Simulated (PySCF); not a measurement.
Geometry:
```tsv
atom	x (Å)	y (Å)	z (Å)
Sn1	0.288	0.141	1.473
Cl2	1.645	-1.257	2.756
Cl3	-0.465	1.733	2.997
N4	-1.131	-0.700	0.295
C5	-2.258	-1.550	0.595
Sn6	-0.323	-0.092	-1.463
Cl7	-1.675	1.270	-2.781
Cl8	0.453	-1.706	-2.959
N9	1.035	0.842	-0.279
C10	2.281	1.501	-0.589
H11	-2.003	-2.625	0.607
H12	-2.688	-1.299	1.579
H13	-3.067	-1.405	-0.139
H14	2.186	2.108	-1.504
H15	2.562	2.201	0.215
H16	3.125	0.804	-0.735
```

Isolated molecule, one averaged value for each set of equivalent atoms, a single conformation, scalar relativity only through the core potential. PBE0-D3(BJ)/def2-SVP structure; shielding tensors at B3LYP/pcSseg-1 (def2-TZVP on Sn) (GIAO); PySCF.

Referencing at the same level of theory: 13C, 1H against TMS; 35Cl vs HCl; NH3 for 15N.

```csv
atoms,nucleus,count,δ (ppm)
C5/C10,13C,2,?
Cl2/Cl3/Cl7/Cl8,35Cl,4,?
N4/N9,15N,2,116.9
H11/H12/H13/H14/H15/H16,1H,6,3.15
```

Q: Complete the table.

A: 
- C5/C10: 38.7 ppm, carbon bonded to N, 3 H
- Cl2/Cl3/Cl7/Cl8: 111 ppm, chlorine bonded to Sn

Sn is described by an effective core potential, so it has no shielding of its own here; spin–orbit effects on the atoms bonded to it, which can be large, are absent, and the values of these neighbours are rough. Shifts are as computed, not scaled to solution data. Of 1309 compounds with measured shifts, 239 miss one by over three times the rms of a fit or turn the order of signals round; such compounds aren't used in these exercises. Experimental scales use liquid or dissolved standards, which lie at an offset from isolated NH3 (liquid NH3: subtract about 20 ppm).

The B3LYP/pcSseg-1 Sn:def2-TZVP NMR shielding run behind this (16 atoms in its input) took 4.3 min (wall time) on one thread of AMD EPYC, with a peak memory of 1.6 GiB. The host was shared with other jobs, which can slow a run.
